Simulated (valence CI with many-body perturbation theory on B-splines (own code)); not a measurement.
Valence orbitals of Pa LIII

Method: valence CI with perturbative core correlation (CI+MBPT): three valence electrons over a frozen Dirac-Fock core [Kr], a basis of 7 s, 7 p, 8 d, 6 f, 4 g, 1 h functions for each j, with the one-electron correlation potential Σ1, the two-electron term Σ2, the three-electron term Σ3, Breit, model QED; selected CI, second order for the rest, scaled by the run's own slope (own B-spline code, finite nucleus).

No measured spectrum was set against this ion. As an estimate, large intervals hold to a few tenths of a per cent, small ones and those within an open d or f shell to about a per cent. The list stops below the first excitations out of the core.

These are the spectroscopic orbitals of the CI (the correlating ones are not listed), shaped by the core and the other valence electrons. h is the expectation value of the core's Dirac-Fock operator, without the valence repulsion; Σ1 is computed up to l = 3 at one energy for each symmetry, that of its lowest orbital but kept below the first core excitation, so for empty shells it is not the orbital's own correlation shift; Breit and QED include the response of the core.

| Orbital | h (hartree) | Σ1 (cm⁻¹) | Breit (cm⁻¹) | QED (cm⁻¹) | ⟨r⟩ (bohr) |
| --- | --- | --- | --- | --- | --- |
| 5s1/2 | -82.112 | -12979 | 13696 | 10364 | 0.5153 |
| 6s1/2 | -53.849 | -5236 | 7208 | 5560 | 0.7838 |
| 7s1/2 | -38.07 | -2754 | 4193 | 3308 | 1.109 |
| 5p1/2 | -79.401 | -13455 | 21069 | 1059 | 0.5163 |
| 6p1/2 | -52.371 | -5571 | 11338 | 585 | 0.7892 |
| 7p1/2 | -37.177 | -2969 | 6634 | 353 | 1.119 |
| 5p3/2 | -74.782 | -11098 | 11128 | 1678 | 0.5503 |
| 6p3/2 | -49.886 | -4815 | 6120 | 933 | 0.8297 |
| 7p3/2 | -35.684 | -2620 | 4144 | 567 | 1.167 |
| 4d3/2 | -117.37 | -25411 | 21368 | -1613 | 0.3078 |
| 5d3/2 | -70.658 | -12734 | 9611 | -591 | 0.5438 |
| 6d3/2 | -47.637 | -5860 | 5254 | -309 | 0.8335 |
| 4d5/2 | -115.23 | -24070 | 13386 | -502 | 0.3147 |
| 5d5/2 | -69.687 | -12381 | 6105 | -109 | 0.5522 |
| 6d5/2 | -47.103 | -5659 | 3361 | -47.5 | 0.8436 |
| 4f5/2 | -105.37 | -49770 | 7458 | -1580 | 0.2846 |
| 5f5/2 | -65.419 | -12528 | 3424 | -607 | 0.5323 |
| 4f7/2 | -104.74 | -42056 | 2463 | -1112 | 0.2876 |
| 5f7/2 | -65.116 | -11856 | 1244 | -395 | 0.5356 |
| 5g7/2 | -61.944 |  | -17.0 | -308 | 0.4913 |
| 5g9/2 | -61.83 |  | -622 | -215 | 0.4929 |

Among the shells of the start configuration 4d3, Σ1 is largest in size for 4d3/2, where it is 0.099 % of h.

Lowest root of each symmetry, sizes in configuration state functions:

| J | Parity | Roots | Reference | Variational | Second order | Change by selected CI (cm⁻¹) | Change by second order (cm⁻¹) |
| --- | --- | --- | --- | --- | --- | --- | --- |
| 1/2 | even | 2 | 59 | 2163 | 2447 | -2757 | -1 |
| 3/2 | even | 5 | 104 | 4036 | 4248 | -2933 | -1 |
| 5/2 | even | 5 | 126 | 4861 | 5488 | -2042 | -1 |
| 7/2 | even | 3 | 123 | 4520 | 6062 | -2560 | -1 |
| 9/2 | even | 3 | 107 | 3860 | 5514 | -2526 | -1 |
| 11/2 | even | 1 | 75 | 2568 | 4715 | -2540 | -2 |
| 1/2 | odd | 3 | 71 | 3562 | 2050 | -2490 | 0 |
| 3/2 | odd | 3 | 126 | 5852 | 7399 | -3582 | -1 |
| 5/2 | odd | 4 | 150 | 6824 | 8010 | -3939 | -1 |
| 7/2 | odd | 5 | 150 | 7436 | 3168 | -1827 | -1 |
| 9/2 | odd | 4 | 128 | 6436 | 2927 | -1920 | 0 |
| 11/2 | odd | 3 | 95 | 5628 | 1676 | -2201 | -1 |
| 13/2 | odd | 1 | 59 | 3559 | 1470 | -2367 | -1 |

Cost: the run behind this needed 29 s of wall time on one thread of Intel Xeon at 2.3 GHz. The host was shared with other jobs.
